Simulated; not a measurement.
`NCNCO` + `[CH3][AlH][SiH3]` → `[CH3][Al]([SiH3])[CH2]O` + `NCN`  (formal exchange of groups at a C–N bond)

Program: an electronic-structure code. Geometries: PBE0-D4/def2-TZVP. ΔE: electronic, gas phase. CCSD(T)/CBS adds triple-zeta CCSD(T) − MP2 to the extrapolated MP2 energy (def2 sets, frozen cores). DFT in def2-TZVPP. B3LYP here is the variant with VWN-RPA as its local correlation; programs differ in this. Each species was taken in one conformer, which may not be the lowest.

```json
{"level": "PBE-D4", "ΔE (kcal/mol)": "-2.4", "difference from CCSD(T)/CBS": "0.2"}
{"level": "r2SCAN-D4", "ΔE (kcal/mol)": "-2.0", "difference from CCSD(T)/CBS": "0.6"}
{"level": "PBE0-D4", "ΔE (kcal/mol)": "-2.0", "difference from CCSD(T)/CBS": "0.6"}
{"level": "B3LYP-D4", "ΔE (kcal/mol)": "-2.1", "difference from CCSD(T)/CBS": "0.5"}
{"level": "ωB97X-V", "ΔE (kcal/mol)": "-1.0", "difference from CCSD(T)/CBS": "1.6"}
{"level": "ωB97M-V", "ΔE (kcal/mol)": "-2.1", "difference from CCSD(T)/CBS": "0.5"}
{"level": "B2PLYP", "ΔE (kcal/mol)": "-2.3", "difference from CCSD(T)/CBS": "0.3"}
{"level": "PBE", "ΔE (kcal/mol)": "-2.8", "difference from CCSD(T)/CBS": "-0.2"}
{"level": "r2SCAN", "ΔE (kcal/mol)": "-2.1", "difference from CCSD(T)/CBS": "0.5"}
{"level": "PBE0", "ΔE (kcal/mol)": "-2.3", "difference from CCSD(T)/CBS": "0.3"}
{"level": "B3LYP", "ΔE (kcal/mol)": "-2.8", "difference from CCSD(T)/CBS": "-0.2"}
{"level": "HF/def2-TZVPP", "ΔE (kcal/mol)": "-0.5", "difference from CCSD(T)/CBS": "2.1"}
{"level": "MP2/def2-TZVPP", "ΔE (kcal/mol)": "-1.7", "difference from CCSD(T)/CBS": "0.9"}
{"level": "SCS-MP2/def2-TZVPP", "ΔE (kcal/mol)": "-1.4", "difference from CCSD(T)/CBS": "1.2"}
{"level": "CCSD/def2-TZVPP", "ΔE (kcal/mol)": "-1.5", "difference from CCSD(T)/CBS": "1.1"}
{"level": "CCSD(T)/def2-TZVPP", "ΔE (kcal/mol)": "-1.4", "difference from CCSD(T)/CBS": "1.2"}
{"level": "HF/def2-QZVPP", "ΔE (kcal/mol)": "-0.7", "difference from CCSD(T)/CBS": "1.9"}
{"level": "MP2/def2-QZVPP", "ΔE (kcal/mol)": "-2.5", "difference from CCSD(T)/CBS": "0.1"}
{"level": "SCS-MP2/def2-QZVPP", "ΔE (kcal/mol)": "-2.2", "difference from CCSD(T)/CBS": "0.4"}
{"level": "HF/CBS(def2)", "ΔE (kcal/mol)": "-0.8", "difference from CCSD(T)/CBS": "1.8"}
{"level": "MP2/CBS(def2)", "ΔE (kcal/mol)": "-3.0", "difference from CCSD(T)/CBS": "-0.4"}
{"level": "CCSD/CBS(def2)", "ΔE (kcal/mol)": "-2.7", "difference from CCSD(T)/CBS": "-0.1"}
{"level": "CCSD(T)/CBS", "ΔE (kcal/mol)": "-2.6", "difference from CCSD(T)/CBS": "0"}
```

Largest T1 diagnostic among the species: 0.011.

In def2-TZVPP, CCSD(T) changes the Hartree–Fock value by −0.9 kcal/mol (the triples alone add +0.1 kcal/mol) and MP2 changes it by −1.3 kcal/mol.

CCSD(T)/CBS has its own doubt, a few kJ/mol and more with outer-core shells, so smaller differences from it don't rank the levels.

Wall times of runs on species here (9 to 14 atoms): PBE-D4/def2-TZVPP single point (4 runs), 1.9 to 4.1 s each on 2 to 4 threads; B3LYP-D4/def2-TZVPP single point (4 runs), 2.6 to 7.5 s each on 2 to 4 threads; B97M-V/def2-TZVPP single point (2 runs), 7.5 to 11 s each on 2 threads; wB97M-V/def2-TZVPP single point (4 runs), 8 to 18 s each on 2 to 4 threads; MP2/def2-QZVPP single point (4 runs), 14 to 44 s each on 2 to 4 threads; CCSD(T)/def2-TZVPP single point (4 runs), 33 s to 13 min each on 2 to 4 threads. They ran on various Arm Neoverse processors (where recorded). Some hosts were shared with other jobs. The program was a development build.
